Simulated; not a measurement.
A made-up structure of CH3BOS, closed shell:

```xyz
7
angstrom
B 0.7326 -0.3254 0.3806
O -0.2990 0.5906 0.7220
C -0.9827 0.4641 -0.4577
S 0.0890 -0.7363 -1.2891
H -1.8778 0.9650 -0.7248
H 1.7589 0.1923 0.3470
H 0.7409 -1.2309 1.0895
```

It is relaxed with PBE-D4/def2-SVP and then PBE0-D4/def2-TZVP. Atoms count as bonded within 1.22 times the sum of their covalent radii (H–H: 0.88 Å). The end point is not checked to be a true minimum.

**Question.** Does its bonding change? (Judge from chemistry; the calculation decides.)

**Answer.** Computed: No: no bond forms or breaks.

Where it ends: The first stage lowers the energy by 0.91 eV in 6 steps. It ends as CH₃BOS ([BH2]1[O][CH][S]1):
```xyz
7
angstrom
B 0.7985 -0.3353 0.4524
O -0.3847 0.6262 0.6734
C -0.9240 0.4217 -0.4584
S -0.0490 -0.6730 -1.3562
H -1.8443 0.9385 -0.7313
H 1.8374 0.2464 0.3389
H 0.7282 -1.3052 1.1487
```

Labels in which every atom is bracketed show which atoms are joined, not bond orders.

For scale, one of the runs: PBE0-D4/def2-TZVP relaxation, 148 basis functions, launched by `dft run in.yaml --threads 2 --pin off --events-out ev --progress --plain --max-ram 4352MiB`. Hardware: 2 CPU threads of an Arm Neoverse V2, shared host. Wall time about 23 s.
